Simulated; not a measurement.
Values are calculated unless marked as measured or tabulated.
All-electron atom: Ds in [Rn] 5f14 6d9 7s1 (a chosen configuration; the ground configuration is not known). Code: a radial shooting solver on a logarithmic mesh with Libxc functionals. Model: scalar-relativistic Kohn-Sham, PBE, spin-polarised, spherical densities, point nucleus; open shells are filled with parallel spins first (spin-orbit coupling, left out, can overturn this in heavy ions); hard spherical wall at 3 bohr.

Unscreened Slater integrals over Kohn-Sham orbitals (eV). They are taken over the spin-up orbitals. Empty in this configuration: 7p.

| integral | value |
|---|---|
| F0(7s,7s) | 13.219 |
| F0(7s,6d) | 13.983 |
| G2(7s,6d) | 5.5157 |
| F0(7s,6p) | 14.950 |
| G1(7s,6p) | 2.5866 |
| F0(7s,5f) | 16.212 |
| G3(7s,5f) | 1.1069 |
| F0(7s,7p) | 12.974 |
| G1(7s,7p) | 7.4371 |
| F0(6d,6d) | 15.264 |
| F2(6d,6d) | 8.6555 |
| F4(6d,6d) | 5.9734 |
| F0(6d,6p) | 16.830 |
| F2(6d,6p) | 8.6623 |
| G1(6d,6p) | 9.8797 |
| G3(6d,6p) | 6.2840 |
| F0(6d,5f) | 18.443 |
| F2(6d,5f) | 5.7067 |
| F4(6d,5f) | 2.8645 |
| G1(6d,5f) | 2.0616 |
| G3(6d,5f) | 1.8178 |
| G5(6d,5f) | 1.4546 |
| F0(6d,7p) | 13.702 |
| F2(6d,7p) | 6.8254 |
| G1(6d,7p) | 3.0938 |
| G3(6d,7p) | 3.0005 |
| F0(6p,6p) | 19.598 |
| F2(6p,6p) | 10.738 |
| F0(6p,5f) | 23.007 |
| F2(6p,5f) | 9.2454 |
| G2(6p,5f) | 4.6026 |
| G4(6p,5f) | 3.6185 |
| F0(6p,7p) | 14.799 |
| F2(6p,7p) | 6.1645 |
| G0(6p,7p) | 1.3657 |
| G2(6p,7p) | 2.0902 |
| F0(5f,5f) | 32.410 |
| F2(5f,5f) | 16.448 |
| F4(5f,5f) | 10.937 |
| F6(5f,5f) | 8.1167 |
| F0(5f,7p) | 16.373 |
| F2(5f,7p) | 4.6163 |
| G2(5f,7p) | 1.4149 |
| G4(5f,7p) | 1.3161 |
| F0(7p,7p) | 12.842 |
| F2(7p,7p) | 7.0256 |

Derived for the open shells (J is the average intra-shell exchange parameter used in DFT+U). 6d: Racah B = F2/49 - 5 F4/441 = 0.1089 eV, C = 35 F4/441 = 0.4741 eV, C/B = 4.35, F4/F2 = 0.690, J = (F2 + F4)/14 = 1.045 eV.

The calculation behind this took 0.64 s (wall time) on one thread (processor not recorded).
